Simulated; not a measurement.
Species: neutral rutherfordium. Configuration: [Rn] 5f14 6d2 7s2 (the NIST ground configuration).

Calculated with a radial shooting solver on a logarithmic mesh with Libxc functionals: Dirac Kohn-Sham, BLYP, spin-unpolarised, spherical densities, point nucleus; open shells fill j = l - 1/2 first.

Energy parts (eV):
total: -1055273.57
kinetic: 1416292.72
electron-nucleus: -2840271.18
Hartree: 385263.35
exchange-correlation: -16558.45

Orbitals (lengths in bohr, moments of r in powers of bohr):
orbital,occ.,eigenvalue (eV),<r^4>,small-component weight
1s1/2,2,-157796.2,9.752e-08,1.72e-01
2s1/2,2,-30955.91,0.00001234,4.17e-02
2p1/2,2,-29933.59,6.777e-06,4.18e-02
2p3/2,4,-22721.48,0.00001646,3.32e-02
3s1/2,2,-8104.899,0.0004408,1.45e-02
3p1/2,2,-7646.493,0.0003657,1.45e-02
3p3/2,4,-5931.794,0.0006948,1.19e-02
3d3/2,4,-5254.894,0.0004255,1.18e-02
3d5/2,6,-4937.455,0.0005052,1.12e-02
4s1/2,2,-2207.282,0.008468,5.51e-03
4p1/2,2,-1994.862,0.008380,5.40e-03
4p3/2,4,-1521.225,0.01470,4.42e-03
4d3/2,4,-1199.769,0.01439,4.20e-03
4d5/2,6,-1118.119,0.01661,3.98e-03
4f5/2,6,-694.5933,0.01471,3.63e-03
4f7/2,8,-671.3938,0.01573,3.54e-03
5s1/2,2,-522.0481,0.1325,1.98e-03
5p1/2,2,-432.7680,0.1509,1.86e-03
5p3/2,4,-305.6891,0.2687,1.48e-03
5d3/2,4,-178.5628,0.3954,1.24e-03
5d5/2,6,-160.0741,0.4659,1.16e-03
6s1/2,2,-76.2304,3.066,4.94e-04
6p1/2,2,-48.6903,4.817,4.01e-04
6p3/2,4,-28.3067,11.25,2.64e-04
5f5/2,6,-17.8768,2.234,6.90e-04
5f7/2,8,-14.8994,2.654,6.54e-04
7s1/2,2,-5.5498,251.1,5.27e-05
6d3/2,2,-2.2738,197.8,8.58e-05
6d5/2,0,-1.4474,375.2,6.67e-05

The highest occupied level is 6d3/2 at -2.274 eV. Summed over all electrons, <r^2> = 87.89 bohr^2, which gives a Langevin (diamagnetic) susceptibility term of -69.6 x 10^-6 cm^3/mol. The density falls to 0.001 e/bohr^3 at r = 4.96 bohr.

Cost: the calculation behind this took 0.33 s of wall time on one thread (processor not recorded).
